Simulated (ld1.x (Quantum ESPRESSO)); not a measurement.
# Logarithmic derivatives: strontium, TM

- Element: Sr
- Generator: ld1.x (Quantum ESPRESSO) 7.5
- Type: norm-conserving Troullier–Martins (Kleinman–Bylander form)
- Functional: LDA (PZ)
- Relativity: scalar-relativistic
- Frozen core: [Ar] 3d10 4s2
- Valence charge: 8
- Reference configuration: 4p6 4d0 5s2 5p0
- Partial waves: 5s (bound): rc 2.70 bohr; 4d (bound, empty): rc 3.35 bohr; 4p (bound): rc 1.70 bohr
- Local potential: the p channel
- Core correction: Bessel-smoothed model core, default radius (core density twice the valence density)

The phase is arctan(r·u′/u) with u = r·R(r), unwrapped; energies in Ry, scanned from -4 to 5 Ry. A pole is an energy at which the radial function vanishes at the test radius. The pseudo phase is shifted by a multiple of π to meet the all-electron one at the reference energy, and phase errors are pseudo minus all-electron; the curves can meet again beyond the range given. Levels narrower than the energy grid can be missing from the lists of poles.

| channel | radius (bohr) | reference energy (Ry) | poles, all-electron | poles, pseudo | unbroken range about the reference energy with phases within 0.05 rad | phase error 1 Ry above the reference energy (rad) |
| --- | --- | --- | --- | --- | --- | --- |
| s | 3.65 | -0.27 | -3.00, 0.96 | -0.91, 1.03, 4.64 | -0.8 to 2.9 | +0.013 |
| p | 3.65 | -1.68 | -1.65, 1.70 | -1.65, 1.66 | below 3.1 | -0.001 |
| d | 3.65 | -0.10 | 0.26, 3.20 | 0.26, 3.29 | below 1.1 | +0.016 |

Note: ghost state, extra bound levels that the all-electron valence spectrum of the same l lacks: s at -12.5 eV. A true bound ghost makes a file unfit for plane-wave use.

Phases in the s channel:

| E (Ry) | all-electron | pseudo |
| --- | --- | --- |
| -4.00 | 1.421 | 1.422 |
| -3.76 | 1.414 | 1.416 |
| -3.52 | 1.407 | 1.409 |
| -3.28 | 1.395 | 1.402 |
| -3.04 | 1.302 | 1.394 |
| -2.80 | -1.743 | 1.384 |
| -2.56 | -1.760 | 1.373 |
| -2.32 | -1.774 | 1.359 |
| -2.08 | -1.791 | 1.342 |
| -1.84 | -1.812 | 1.320 |
| -1.60 | -1.838 | 1.290 |
| -1.36 | -1.875 | 1.247 |
| -1.12 | -1.929 | 1.169 |
| -0.88 | -2.018 | -1.849 |
| -0.64 | -2.192 | -2.167 |
| -0.40 | -2.636 | -2.631 |
| -0.16 | -3.638 | -3.634 |
| 0.08 | -4.265 | -4.253 |
| 0.32 | -4.497 | -4.484 |
| 0.56 | -4.609 | -4.596 |
| 0.80 | -4.678 | -4.665 |
| 1.04 | -4.729 | -4.714 |
| 1.28 | -4.770 | -4.755 |
| 1.52 | -4.810 | -4.792 |
| 1.76 | -4.852 | -4.831 |
| 2.00 | -4.903 | -4.878 |
| 2.24 | -4.973 | -4.943 |
| 2.48 | -5.089 | -5.052 |
| 2.72 | -5.329 | -5.299 |
| 2.96 | -5.978 | -6.123 |
| 3.20 | -6.968 | -7.204 |
| 3.44 | -7.398 | -7.539 |
| 3.68 | -7.569 | -7.670 |
| 3.92 | -7.658 | -7.741 |
| 4.16 | -7.713 | -7.788 |
| 4.40 | -7.751 | -7.824 |
| 4.64 | -7.779 | -7.854 |
| 4.88 | -7.802 | -7.882 |

The run behind this took 1.4 s on one thread (processor not recorded).
